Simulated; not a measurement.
Trial structure: WH5, start shape: square pyramidal.

```xyz
6

W      0.0000     0.0000    -0.0522
H      0.0000     0.0000     1.8088
H      1.8203     0.0000    -0.4391
H      0.0000     1.8203    -0.4391
H     -1.8203     0.0000    -0.4391
H      0.0000    -1.8203    -0.4391
```
Charge 0, spin multiplicity 2.

Q: What does the optimisation end at, by CCSD(T)/def2-TZVP with def2 ECPs, unrestricted, no frozen orbitals?

A: After 5 energy evaluations the energy has fallen by 47.0 kcal/mol and the intended bonds are there, in a shape that is five-coordinate with largest angles of 123° and 123°. The end point (C4v): saddle of order 2, 91i, 91i cm⁻¹. The lowest imaginary mode moves mainly H4, H6. The symmetry of the start probably held the run here.
Displaced along the imaginary mode, the structure relaxes by a further 0.55 kcal/mol and now the bonds are those of the previous point, in a shape that is five-coordinate with largest angles of 124° and 122° (now against before: sorted bond angles differing by up to 27°). The end point (C2v): not tested (no Hessian).

Final geometry:
Distances (Å): W1–H2 1.722, W1–H3 1.722, W1–H4 1.693, W1–H5 1.681, W1–H6 1.693; angles (°): H2–W1–H3 116.7, H2–W1–H4 104.3, H2–W1–H5 121.6, H2–W1–H6 104.3, H3–W1–H4 104.3, H3–W1–H5 121.6, H3–W1–H6 104.3, H4–W1–H5 61.9, H4–W1–H6 123.7, H5–W1–H6 61.9.

At the end point <S²> of the reference = 0.80. Frozen orbitals beyond the core potentials: 0. Spin–orbit coupling is left out, which matters for heavy atoms. The multiplicity was held at 2; other spin states were not compared, and one may lie lower. Bonds are judged by distance (1.2 times the sum of covalent radii, 1.32 for bridging hydrogen, 1.5 where pieces are held stiffly; atoms across a flat four-ring of two O, N, S or halogen bridges, and doubly bridged s-block atoms, are not joined).
